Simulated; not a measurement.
A set of 12 reactions (ligand exchange), with CCSD(T)/CBS values in kJ/mol:

```
                                                                      reaction      ΔE
                                           `CCB(N)Br` + NH₃ → `NB(N)Br` + `CC`   -83.2
                                           `CCB(N)Br` + H₂S → `CCB(S)Br` + NH₃    48.4
       `[BH2][GeH2][SiH2]C` + `O[SiH2]F` → `[BH2][GeH2][O][SiH2]F` + `C[SiH3]`   -10.4
`C[SiH2][GeH2][Cl]` + `N[SiH](Cl)Cl` → `[Cl][GeH2][NH][SiH](Cl)Cl` + `C[SiH3]`    -4.6
     `[SiH3]OB(Cl)O[SiH3]` + `BC[SiH2]S` → `BC[SiH2]S[SiH3]` + `OB(Cl)O[SiH3]`    26.2
         `[CH3][Zr]([CH3])([CH3])[F]` + H–F → `[CH3][Zr]([CH3])([F])[F]` + CH₄  -236.3
    `CC(C)(C)[CH2][Ga]([Cl])[Cl]` + CH₃OH → `C[O][Ga]([Cl])[Cl]` + `CC(C)(C)C`   -45.4
           `F[SiH](F)[SiH2]Cl` + `O[SiH2]S` → `F[SiH](F)O[SiH2]S` + `[SiH3]Cl`  -156.2
              `[SiH3][SiH2][S][GaH2]` + `SS` → `[SiH3][SiH2]SS` + `[SH][GaH2]`     2.0
                     `[SiH3]OB(Cl)O[SiH3]` + H₂S → `[SiH3]OB(S)Cl` + `O[SiH3]`    71.6
                  `N[Si]([SiH3])(Cl)Cl` + CH₃OH → `CO[Si]([SiH3])(Cl)Cl` + NH₃   -52.3
                        `C[NH][GeH2][NH2]` + CH₃NH₂ → `C[NH][GeH2][NH]C` + NH₃    -6.2
```

Isolated molecules relaxed with PBE0-D4/def2-TZVP; ΔE leaves out vibrations. CBS: MP2 limit from def2 TZ/QZ plus the TZ coupled-cluster correction, frozen cores. This one scheme is used for every species. DFT in def2-TZVPP. B3LYP here is the variant with VWN-RPA as its local correlation; programs differ in this. def2 core potentials past Kr. For Br, Ga, Ge, Zr outer-core shells are correlated without core-valence functions, which leaves a few kJ/mol of doubt a bond. Scalar relativity is left out up to krypton. One conformer a species, not always the lowest.

**Question.** Give the mean, mean absolute and largest difference (level minus CCSD(T)/CBS, kJ/mol) for: PBE-D4, r2SCAN-D4, PBE0-D4, B3LYP-D4, PBE, r2SCAN, HF/def2-TZVPP, SCS-MP2/def2-TZVPP, CCSD/def2-TZVPP, CCSD(T)/def2-TZVPP, MP2/def2-QZVPP, HF/CBS(def2), MP2/CBS(def2), CCSD/CBS(def2). (Best estimate.)

**Answer.** The calculation gave: 
```
             level  mean  mean absolute  largest
            PBE-D4   2.6            9.7     31.7
         r2SCAN-D4  -1.5            5.0    -13.3
           PBE0-D4   2.0            6.5     18.6
          B3LYP-D4  -1.0            4.1    -11.7
               PBE   2.4           11.1     32.0
            r2SCAN  -1.6            5.7    -14.6
     HF/def2-TZVPP  -6.3           18.8    -37.3
SCS-MP2/def2-TZVPP  -4.3            6.0    -15.1
   CCSD/def2-TZVPP  -1.4            4.7     -9.1
CCSD(T)/def2-TZVPP  -1.4            2.5     -6.5
    MP2/def2-QZVPP  -2.7            2.7     -7.3
      HF/CBS(def2)  -6.7           20.0    -40.0
     MP2/CBS(def2)  -2.0            2.5     -5.6
    CCSD/CBS(def2)   0.0            2.4      4.8
```

The largest T1 diagnostic in the set is 0.016, for `[CH3][Zr]([CH3])([F])[F]` (customary mark 0.02).

CCSD(T)/CBS is a level of theory with its own doubt, and the functionals carry their triple-zeta basis error, so these figures describe this set and don't rank the functionals.

Wall times of runs on species here (2 to 19 atoms): PBE-D4/def2-TZVPP single point (40 runs), 0.2 to 16 s each on 2 to 4 threads, plus one NVIDIA H100 GPU for 4 of the runs; B3LYP-D4/def2-TZVPP single point (40 runs), 0.25 to 32 s each on 2 to 4 threads, plus one NVIDIA H100 GPU for 4 of the runs; r2SCAN-D4/def2-TZVPP single point (40 runs), 0.45 to 21 s each on 2 to 4 threads, plus one NVIDIA H100 GPU for 4 of the runs; CCSD(T)/def2-QZVPP single point (9 runs), 0.75 s to 4.8 min each on 2 threads, plus one NVIDIA H100 GPU for one of the runs; PBE0-D4/def2-TZVP relaxation (40 runs), 0.6 s to 5.5 min each on 2 to 4 threads, plus one NVIDIA H100 GPU for 5 of the runs; PBE0-D4/def2-TZVP vibrational analysis (32 runs), 1.2 s to 8.1 min each on 2 to 4 threads. They ran on various AMD EPYC, Arm Neoverse and Intel Xeon processors (where recorded). Some hosts and some GPUs were shared, so the times are rough. The program was a development build.
